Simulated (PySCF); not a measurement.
Here is a job for PySCF.
```python
from pyscf import gto, scf, dft

mol = gto.M(
    atom='''
C    -3.161959    0.949521    0.172706
C    -1.787416    0.889393    0.694632
C    -0.834890    0.168776   -0.248525
O     0.467448    0.165518    0.338360
C     1.400171   -0.571275   -0.273676
C     2.721588   -0.479115    0.443705
O     1.192994   -1.215088   -1.267647
H    -3.926063    1.439156    0.742353
H    -3.417245    0.504316   -0.766996
H    -1.766426    0.385515    1.672186
H    -1.400607    1.901197    0.883733
H    -0.786383    0.673866   -1.219734
H    -1.152201   -0.865790   -0.419505
H     3.089451   -1.481588    0.646980
H     2.610692    0.079360    1.367290
H     3.440284    0.016732   -0.205061
''',
    basis='6-31g',
    charge=0,
    spin=1,
    verbose=4,
)

mf = dft.UKS(mol)
mf.xc = 'blyp'
mf.kernel()
```

### Question
What does this run give for the dipole moment, number of basis functions, nuclear repulsion energy, total energy, Mulliken (on the basis functions themselves) charges in atom order, <S^2>?

### Answer

```yaml
dipole_moment: 1.88 D
number_of_basis_functions: 81
nuclear_repulsion_energy: 300.2510 Eh
total_energy: -346.1041 Eh
Mulliken (on the basis functions themselves) charges in atom order: C1 -0.23, C2 -0.24, C3 -0.02, O4 -0.43, C5 0.42, C6 -0.42, O7 -0.36, H8 0.11, H9 0.12, H10 0.14, H11 0.14, H12 0.14, H13 0.15, H14 0.16, H15 0.15, H16 0.16
"<S^2>": 0.753
```

These values belong to the state on which the SCF converged, which isn't shown to be the lowest.
